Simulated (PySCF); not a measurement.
NO, charge +1, singlet, at a GFN2-xTB geometry (a state made from the parent by changing its charge); DF-PBE/def2-TZVPPD run with PySCF.

Here is a job for PySCF.
```python
from pyscf import gto, scf, dft

mol = gto.M(
    atom='''
N    -0.00000000   -0.00000000   -0.56106207
O     0.00000000    0.00000000    0.49092931
''',
    basis='def2-tzvppd',
    charge=1,
    verbose=4,
    max_memory=1800,
)

mf = dft.RKS(mol)
mf.xc = 'pbe'
mf = mf.density_fit(auxbasis='def2-universal-jkfit')
mf.kernel()
```

Output, abridged:

```
PySCF version 2.14.0

[INPUT] verbose = 4
[INPUT] num. atoms = 2
[INPUT] num. electrons = 14
[INPUT] charge = 1
[INPUT] spin (= nelec alpha-beta = 2S) = 0
[INPUT] symmetry False subgroup None
[INPUT] Mole.unit = angstrom
[INPUT] Symbol           X                Y                Z      unit          X                Y                Z       unit  Magmom
[INPUT]  1 N      0.000000000000   0.000000000000  -0.561062070000 AA    0.000000000000   0.000000000000  -1.060253651182 Bohr   0.0
[INPUT]  2 O      0.000000000000   0.000000000000   0.490929310000 AA    0.000000000000   0.000000000000   0.927721942422 Bohr   0.0

nuclear repulsion = 28.1693599157818
number of shells = 27
number of NR pGTOs = 107
number of NR cGTOs = 77
basis = def2-tzvppd
ecp = {}

******** <class 'pyscf.df.df_jk.DFRKS'> ********
method = DFRKS
initial guess = minao
damping factor = 0
level_shift factor = 0
DIIS = <class 'pyscf.scf.diis.CDIIS'>
diis_start_cycle = 1
diis_space = 8
diis_damp = 0
SCF conv_tol = 1e-09
SCF conv_tol_grad = None
SCF max_cycles = 50
direct_scf = False
XC library pyscf.dft.libxc version 7.1.2
    S. Lehtola, C. Steigemann, M. J. T. Oliveira, and M. A. L. Marques,  SoftwareX 7, 1–5 (2018)
XC functionals = pbe
    J. P. Perdew, K. Burke, and M. Ernzerhof,  Phys. Rev. Lett. 77, 3865 (1996)
    J. P. Perdew, K. Burke, and M. Ernzerhof,  Phys. Rev. Lett. 78, 1396 (1997)
    J. P. Perdew, K. Burke, and M. Ernzerhof,  Phys. Rev. Lett. 77, 3865 (1996)
    J. P. Perdew, K. Burke, and M. Ernzerhof,  Phys. Rev. Lett. 78, 1396 (1997)
radial grids:
    Treutler-Ahlrichs [JCP 102, 346 (1995); DOI:10.1063/1.469408] (M4) radial grids

becke partition: Becke, JCP 88, 2547 (1988); DOI:10.1063/1.454033
pruning grids: <function nwchem_prune>
grids dens level: 3
symmetrized grids: False
atomic radii adjust function: <function treutler_atomic_radii_adjust>
small_rho_cutoff = 0
Set gradient conv threshold to 3.16228e-05
Initial guess from minao.
tot grids = 27984
init E= -130.271455820798
  HOMO = -0.443281622261836  LUMO = -0.109093616393157  gap/eV = 9.09372
cycle= 1 E= -129.399208312694  delta_E= 0.872  |g|= 0.565  |ddm|= 1.29
  HOMO = -0.919119837368399  LUMO = -0.59734709839889  gap/eV = 8.75588
cycle= 2 E= -128.95480470758  delta_E= 0.444  |g|= 1.76  |ddm|= 0.861
  HOMO = -0.888824024103357  LUMO = -0.576615577920608  gap/eV = 8.49562
cycle= 3 E= -129.458970446423  delta_E= -0.504  |g|= 0.233  |ddm|= 0.648
  HOMO = -0.853003711486046  LUMO = -0.533077244628626  gap/eV = 8.70564
cycle= 4 E= -129.467561881532  delta_E= -0.00859  |g|= 0.0122  |ddm|= 0.0999
  HOMO = -0.850278656801528  LUMO = -0.529571226385456  gap/eV = 8.72689
cycle= 5 E= -129.467581562138  delta_E= -1.97e-05  |g|= 0.00332  |ddm|= 0.00774
  HOMO = -0.849699566242613  LUMO = -0.529245114620926  gap/eV = 8.72001
cycle= 6 E= -129.467583500981  delta_E= -1.94e-06  |g|= 0.00043  |ddm|= 0.00191
  HOMO = -0.849730892720174  LUMO = -0.529269272689025  gap/eV = 8.72020
cycle= 7 E= -129.467583529733  delta_E= -2.88e-08  |g|= 4.15e-05  |ddm|= 0.000208
  HOMO = -0.849729486074636  LUMO = -0.529265612790067  gap/eV = 8.72027
cycle= 8 E= -129.467583530041  delta_E= -3.08e-10  |g|= 4.91e-06  |ddm|= 1.92e-05
  HOMO = -0.849728353526892  LUMO = -0.529265096907044  gap/eV = 8.72025
Extra cycle  E= -129.467583529992  delta_E= 4.9e-11  |g|= 1.8e-05  |ddm|= 8.14e-06
converged SCF energy = -129.467583529992
```
